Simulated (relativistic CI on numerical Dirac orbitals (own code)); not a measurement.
## Calculated levels, Fr LXXXII

Method of calculation: Dirac-Coulomb-Breit CI, separate exchange-only KLI orbitals for each configuration, model QED, unscaled Slater integrals (own radial code, finite nucleus).

Configurations in the expansion (outside the closed core 1s2): 2s2 2p2, 2s 2p3, 2p4, 2s2 2p 3s, 2p3 3s, 2s2 2p 3p, 2p3 3p, 2s2 2p 3d, 2p3 3d, 2s 2p2 3s, 2s 2p2 3p, 2s 2p2 3d, 2s2 2p 4s, 2s2 2p 4p, 2s2 2p 4d, 2s2 2p 4f. Levels of other configurations are missing.

```
No.  Configuration  Term  J  E (10³ cm⁻¹)    %  Next component (%)  Landé g        jj configuration (%)
 41      2s2 2p 3s   3P°  2        149195   99        1 2p3 3s 3P°    1.454               2p3/2 3s (99)
 42      2s2 2p 3s   1P°  1        149289   66              33 3P°    1.109               2p3/2 3s (99)
 43      2s2 2p 3p    3P  1        150331   49               28 3S    1.438            2p3/2 3p1/2 (97)
 44      2s2 2p 3p    3D  2        150339   48               33 1D    1.127            2p3/2 3p1/2 (98)
 45      2s 2p2 3s    5P  2        151343   83                8 3P    1.703      2s 2p1/2 2p3/2 3s (99)
 46      2s 2p2 3s    3P  1        151643   64               21 5P    1.523      2s 2p1/2 2p3/2 3s (99)
 47      2s 2p2 3s    3D  3        151683   65               35 5P    1.396     2s 2p1/2 2p3/2 3s (100)
 48      2s 2p2 3s    3P  2        151966   37               37 3D    1.184     2s 2p1/2 2p3/2 3s (100)
 49      2s 2p2 3p   5P°  1        152318   39              30 5D°    1.836  2s 2p1/2 2p3/2 3p1/2 (100)
 50      2s 2p2 3p   5D°  2        152412   45              27 3D°    1.304  2s 2p1/2 2p3/2 3p1/2 (100)
 51      2s 2p2 3s    3P  0        152548  100                                  2s 2p1/2 2p3/2 3s (100)
 52      2s 2p2 3s    3D  1        152551   48               45 1P    0.811     2s 2p1/2 2p3/2 3s (100)
 53      2s 2p2 3s    3P  1        152636   75               13 5P    1.499     2s 2p1/2 2p3/2 3s (100)
 54      2s 2p2 3s    1D  2        152653   40               37 3P    1.179     2s 2p1/2 2p3/2 3s (100)
 55      2s 2p2 3p   3D°  3        152668   32              29 3F°    1.175  2s 2p1/2 2p3/2 3p1/2 (100)
 56      2s 2p2 3p   3P°  2        153131   44              16 3D°    1.429  2s 2p1/2 2p3/2 3p1/2 (100)
 57      2s 2p2 3p   3P°  0        153437   50              27 5D°           2s 2p1/2 2p3/2 3p1/2 (100)
 58      2s 2p2 3p   3D°  1        153441   59              15 3P°    0.881  2s 2p1/2 2p3/2 3p1/2 (100)
 59      2s 2p2 3p   3F°  2        153458   44              24 3D°    0.896  2s 2p1/2 2p3/2 3p1/2 (100)
 60      2s 2p2 3p   1P°  1        154007   29              28 3D°    1.115   2s 2p1/2 2p3/2 3p1/2 (99)
 61         2p3 3s   3P°  2        155702   48              23 5S°    1.460               2p3/2 3s (98)
 62         2p3 3s   1P°  1        155803   32              27 3D°    1.118               2p3/2 3s (98)
 63         2p3 3p    3P  1        156620   32               19 5P    1.448            2p3/2 3p1/2 (99)
 64         2p3 3p    3D  2        156623   25               21 1D    1.129            2p3/2 3p1/2 (99)
 65      2s2 2p 3p    3D  3        157442   99         1 2p3 3p 3D    1.297            2p3/2 3p3/2 (99)
 66      2s2 2p 3p    1P  1        157451   54               37 3S    1.304            2p3/2 3p3/2 (99)
 67      2s2 2p 3p    3P  2        157761   65               34 1D    1.293            2p3/2 3p3/2 (99)
 68      2s2 2p 3p    1S  0        158041   66               32 3P                     2p3/2 3p3/2 (99)
 69      2s2 2p 3d   3D°  2        158321   51              22 1D°    1.018            2p3/2 3d3/2 (99)
 70      2s2 2p 3d   3F°  3        158398   53              36 1F°    1.041            2p3/2 3d3/2 (98)
 71      2s2 2p 3d   3P°  1        158443   54              38 3D°    1.045            2p3/2 3d3/2 (99)
 72      2s2 2p 3d   3P°  0        158503   99        1 2p3 3d 3P°                     2p3/2 3d3/2 (99)
 73      2s 2p2 3p   5D°  3        159608   50              32 5P°    1.468  2s 2p1/2 2p3/2 3p3/2 (100)
 74      2s 2p2 3p   3P°  1        159718   28              26 5P°    1.549  2s 2p1/2 2p3/2 3p3/2 (100)
 75      2s 2p2 3p   3D°  2        159867   45              16 5P°    1.377   2s 2p1/2 2p3/2 3p3/2 (97)
 76      2s 2p2 3p   3F°  4        159876   42    35 2s2 2p 3d 3F°    1.266   2s 2p1/2 2p3/2 3p3/2 (65)
 77      2s 2p2 3p   3P°  0        160029   78              14 5D°           2s 2p1/2 2p3/2 3p3/2 (100)
 78      2s2 2p 3d   3F°  4        160082   64    22 2s 2p2 3p 3F°    1.244            2p3/2 3d5/2 (64)
 79      2s 2p2 3p   3P°  2        160090   35    12 2s2 2p 3d 3P°    1.349   2s 2p1/2 2p3/2 3p3/2 (72)
 80      2s2 2p 3d   1D°  2        160156   31              29 3P°    1.228            2p3/2 3d5/2 (68)
 81      2s 2p2 3p   3D°  3        160196   41    20 2s2 2p 3d 3D°    1.250   2s 2p1/2 2p3/2 3p3/2 (71)
 82      2s 2p2 3p   1P°  1        160260   42              21 3D°    1.082   2s 2p1/2 2p3/2 3p3/2 (98)
 83      2s2 2p 3d   3D°  3        160320   45              22 1F°    1.200            2p3/2 3d5/2 (68)
 84      2s 2p2 3d    5F  2        160417   43               18 3P    1.131  2s 2p1/2 2p3/2 3d3/2 (100)
 85      2s2 2p 3d   1P°  1        160425   58              27 3P°    1.098            2p3/2 3d5/2 (96)
 86      2s 2p2 3d    5D  1        160458   46               22 5F    1.134  2s 2p1/2 2p3/2 3d3/2 (100)
 87      2s 2p2 3d    5D  0        160490   81               17 3P           2s 2p1/2 2p3/2 3d3/2 (100)
 88      2s 2p2 3d    5F  3        160508   46               27 3F    1.129   2s 2p1/2 2p3/2 3d3/2 (99)
 89      2s 2p2 3d    3G  4        160792   34               27 3F    1.104   2s 2p1/2 2p3/2 3d3/2 (99)
 90      2s 2p2 3p   3D°  2        160809   37              30 3P°    1.338  2s 2p1/2 2p3/2 3p3/2 (100)
 91      2s 2p2 3p   3D°  3        160832   47              33 3F°    1.156   2s 2p1/2 2p3/2 3p3/2 (98)
 92      2s 2p2 3d    3D  3        160867   33               28 3F    1.212   2s 2p1/2 2p3/2 3d3/2 (99)
 93      2s 2p2 3d    3D  2        160941   35               22 3P    1.282  2s 2p1/2 2p3/2 3d3/2 (100)
 94      2s 2p2 3p   3P°  0        160977   79              20 1S°           2s 2p1/2 2p3/2 3p3/2 (100)
 95      2s 2p2 3p   1D°  2        161007   43              29 3D°    1.081   2s 2p1/2 2p3/2 3p3/2 (99)
 96      2s 2p2 3p   3S°  1        161023   33              31 3P°    1.368   2s 2p1/2 2p3/2 3p3/2 (99)
 97      2s 2p2 3d    3P  1        161038   34               29 5P    1.699  2s 2p1/2 2p3/2 3d3/2 (100)
 98      2s 2p2 3p   3P°  1        161091   49              27 1P°    1.166   2s 2p1/2 2p3/2 3p3/2 (98)
 99      2s 2p2 3d    3F  2        161514   69                9 3P    0.829   2s 2p1/2 2p3/2 3d3/2 (98)
100      2s 2p2 3d    3G  3        161545   48               25 1F    0.874  2s 2p1/2 2p3/2 3d3/2 (100)
101      2s 2p2 3d    3D  1        161597   37               24 1P    0.668   2s 2p1/2 2p3/2 3d3/2 (98)
102      2s 2p2 3d    3D  1        161768   50               21 3P    0.893   2s 2p1/2 2p3/2 3d3/2 (98)
103      2s 2p2 3d    3F  2        161770   31               27 1D    0.968   2s 2p1/2 2p3/2 3d3/2 (99)
104      2s 2p2 3d    3P  0        161867   79               21 1S            2s 2p1/2 2p3/2 3d3/2 (99)
105      2s 2p2 3d    5D  4        162121   44               37 5F    1.355  2s 2p1/2 2p3/2 3d5/2 (100)
106      2s 2p2 3d    3P  2        162382   29               22 3F    1.305   2s 2p1/2 2p3/2 3d5/2 (99)
107      2s 2p2 3d    3F  3        162415   40               33 5P    1.295   2s 2p1/2 2p3/2 3d5/2 (99)
108      2s 2p2 3d    3G  5        162469   65               35 5F    1.230  2s 2p1/2 2p3/2 3d5/2 (100)
109      2s 2p2 3d    3D  1        162604   47               27 3P    1.038   2s 2p1/2 2p3/2 3d5/2 (98)
110      2s 2p2 3d    3D  3        162716   58               19 1F    1.236   2s 2p1/2 2p3/2 3d5/2 (99)
```

Energies count from the lowest computed level; ° marks odd parity. Filled j subshells are mostly left out of the jj labels.

The mean weight of the leading LS term, summed over parents, in these 70 levels is 51 %, and that of the leading jj configuration (from the same eigenvectors) 96 %, so jj coupling describes them better and the LS labels are nominal.

At this charge energies of transitions that change n are usually good to better than 1 %, and those within a shell (Δn = 0) to a few per cent.

LS names give the leading component of a level, which can be under half, so a name can repeat, a term be missing and a line seem to break the LS rules.

Cost: the calculation behind this took 0.79 s on one thread (processor not recorded).
